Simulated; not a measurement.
Yb, 70 electrons, occupied as [Xe] 4f14 6s2. Calculated with a radial shooting solver on a logarithmic mesh with Libxc functionals: scalar-relativistic Kohn-Sham, exchange-only LDA, spin-polarised, spherical densities, finite nucleus; Fermi nuclear charge, rms radius 5.3108 fm.

Unscreened Slater integrals over Kohn-Sham orbitals (eV). They are taken over the spin-up orbitals.

integral,value
"F0(4f,4f)",32.849
"F2(4f,4f)",15.097
"F4(4f,4f)",9.3817
"F6(4f,4f)",6.7254
"F0(4f,6s)",8.1587
"G3(4f,6s)",0.25834
"F0(4f,5p)",20.275
"F2(4f,5p)",6.7462
"G2(4f,5p)",3.6547
"G4(4f,5p)",2.7534
"F0(4f,5s)",23.338
"G3(4f,5s)",4.3582
"F0(6s,6s)",6.1843
"F0(6s,5p)",7.8652
"G1(6s,5p)",0.53999
"F0(6s,5s)",7.9770
"G0(6s,5s)",0.26076
"F0(5p,5p)",16.879
"F2(5p,5p)",8.9951
"F0(5p,5s)",18.312
"G1(5p,5s)",12.037
"F0(5s,5s)",20.266

The calculation behind this took 1.7 s of wall time on one thread (processor not recorded).
